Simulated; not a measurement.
Am VI, configuration [Rn] 5f4.

Calculated with a radial shooting solver on a logarithmic mesh with Libxc functionals: scalar-relativistic Kohn-Sham, PBE, spin-polarised, spherical densities, finite nucleus; open shells are filled with parallel spins first (spin-orbit coupling, left out, can overturn this in heavy ions); Fermi nuclear charge, rms radius 5.9048 fm.

Energy parts (eV):
| part | energy |
|---|---|
| total | -826175.30 |
| kinetic | 983755.27 |
| electron-nucleus | -2096913.59 |
| Hartree | 300533.45 |
| exchange-correlation | -13550.43 |

Orbitals (lengths in bohr, moments of r in powers of bohr; r(90%) holds 90 % of the orbital's charge):
orbital	occ.	eigenvalue (eV)	<r>	r(90%)	<r^2>	<r^4>
1s down	1	-125462.7	0.01301	0.0242	0.0002390	1.650e-07
1s up	1	-125462.7	0.01301	0.0242	0.0002390	1.650e-07
2s up	1	-23803.92	0.05460	0.0854	0.003554	0.00002223
2s down	1	-23803.91	0.05460	0.0854	0.003554	0.00002223
2p up	3	-19573.16	0.05132	0.0840	0.003231	0.00002089
2p down	3	-19573.15	0.05131	0.0840	0.003231	0.00002089
3s up	1	-6120.463	0.1409	0.207	0.02276	0.0007821
3s down	1	-6119.941	0.1409	0.207	0.02276	0.0007820
3p up	3	-4954.475	0.1459	0.218	0.02471	0.0009551
3p down	3	-4953.926	0.1459	0.218	0.02471	0.0009550
3d up	5	-3988.844	0.1329	0.206	0.02063	0.0007406
3d down	5	-3988.416	0.1329	0.206	0.02063	0.0007405
4s up	1	-1635.406	0.3041	0.435	0.1043	0.01553
4s down	1	-1635.073	0.3041	0.435	0.1043	0.01553
4p up	3	-1254.717	0.3288	0.474	0.1227	0.02189
4p down	3	-1254.442	0.3288	0.474	0.1227	0.02188
4d up	5	-887.7434	0.3405	0.503	0.1333	0.02723
4d down	5	-887.4379	0.3405	0.503	0.1333	0.02720
4f up	7	-505.3135	0.3337	0.515	0.1299	0.02972
4f down	7	-504.8166	0.3336	0.515	0.1298	0.02963
5s up	1	-416.8847	0.6259	0.882	0.4376	0.2674
5s down	1	-415.2008	0.6248	0.880	0.4360	0.2653
5p up	3	-297.1079	0.7049	1.00	0.5571	0.4405
5p down	3	-294.9074	0.7033	0.998	0.5546	0.4369
5d up	5	-174.8420	0.8167	1.18	0.7557	0.8507
5d down	5	-172.1889	0.8150	1.18	0.7530	0.8470
6s up	1	-108.7364	1.325	1.87	1.954	5.335
6s down	1	-106.3138	1.334	1.88	1.980	5.492
6p up	3	-77.1153	1.578	2.23	2.775	10.90
6p down	3	-75.3249	1.594	2.26	2.830	11.37
5f up	4	-62.2397	1.133	1.74	1.506	3.984
5f down	0	-59.5442	1.144	1.77	1.545	4.260

The highest occupied level is 5f up at -62.240 eV. The density falls to 0.001 e/bohr^3 at r = 3.19 bohr. The electron density at the nucleus is 8.753e+06 e/bohr^3 (large components only).

Cost: the run behind this took 0.31 s on one thread (processor not recorded).
